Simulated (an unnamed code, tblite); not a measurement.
Cost and result up the ladder for InMe2(OiPr) (C₅H₁₃InO) (20 atoms). Total charge 0; singlet. Geometry: PBE-D4/def2-SVP.

```xyz
20

In   -0.1668   -0.7451   -1.4888
C    -0.3784   -2.8442   -1.9759
H    -0.0753   -3.4326   -1.0898
H     0.2561   -3.1125   -2.8424
H    -1.4339   -3.0685   -2.2255
C    -0.2641    1.2132   -2.4320
H    -0.4501    1.1268   -3.5188
H     0.6954    1.7397   -2.2610
H    -1.0774    1.8002   -1.9623
O     0.2999   -0.6278    0.5045
C     0.3983    0.5964    1.2047
C     1.4081    0.4215    2.3427
C    -0.9775    1.0271    1.7294
H     0.7759    1.4197    0.5398
H     1.0645   -0.3786    3.0308
H     1.5391    1.3569    2.9252
H     2.3938    0.1182    1.9371
H    -1.6853    1.1862    0.8885
H    -1.3980    0.2332    2.3811
H    -0.9244    1.9702    2.3128
```

The unnamed code on 4 threads of Arm Neoverse V2 on a shared host; xTB runs through tblite. Times are rough, summed over both states, and most runs start from the orbitals of an earlier one. No level here is sound enough to serve as a yardstick. The other state is a triplet.

In the def2 sets In takes a core potential; there is no spin–orbit coupling. The xTB rows come from tblite. HOMO above LUMO, or a gap near zero within one spin, warns that the state may not be the lowest or that an electron is smeared out.

xTB has no spin-polarisation term.

```tsv
level	functions	vertical triplet (eV)	remarks
PBE-D4/def2-TZVP	314	4.30	gap within one spin near zero (triplet)
r2SCAN-D4/def2-TZVP	314	4.35	–
GFN2-xTB	46	3.83	–
GFN1-xTB	59	4.91	–
```

Task: Estimate how long each takes.

Result: PBE-D4/def2-TZVP 14 s; r2SCAN-D4/def2-TZVP 48 s. On shared hardware such times vary by a factor of up to 3.
